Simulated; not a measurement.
Excited configurations of Fm III: one electron is placed in a higher orbital outside [Rn] 5f11. The ground configuration is [Rn] 5f12. All-electron calculation, non-relativistic Kohn-Sham, BLYP, spin-polarised, spherical densities, point nucleus; open shells are filled with parallel spins first (spin-orbit coupling, left out, can overturn this in heavy ions); relativity is left out, which matters for an element this heavy. Program: a radial shooting solver on a logarithmic mesh with Libxc functionals. Excitation = E - E(ground); binding = E(ion) - E, where the ion is the core of charge +3; n* = 3/sqrt(2 binding) in atomic units, and the quantum defect is n - n*.

outer orbital  excitation (eV)  binding (eV)     n*  quantum defect  eigenvalue (eV)  <r> (bohr)
6d                      13.645        20.267  2.458           3.542          -15.776       2.427
6f                      25.829         8.083  3.892           2.108           -6.319       5.493
7s                      15.706        18.206  2.593           4.407          -15.321       3.576
7p                      19.389        14.523  2.904           4.096          -12.121       4.142
7d                      24.382         9.530  3.585           3.415           -7.964       5.723

Estimate the row for 7f.

Answer. excitation (eV) 28.432; binding (eV) 5.480; n* 4.727; quantum defect 2.273; eigenvalue (eV) -4.489; <r> (bohr) 9.470. The Delta-SCF ionisation energy is 33.912 eV (NIST Atomic Spectra Database: 23.2 eV, semi-empirical). Self-interaction in the functional shifts the binding energies and quantum defects, so they are the method's values and not measured ones. Relativity is left out here, which matters for elements this heavy. Open shells are spherical and high-spin; term and fine-structure splittings are not resolved.

Run times: 8 timed runs behind this took 0.3 to 0.43 s of wall time each (median 0.31 s), on one thread (processor not recorded).
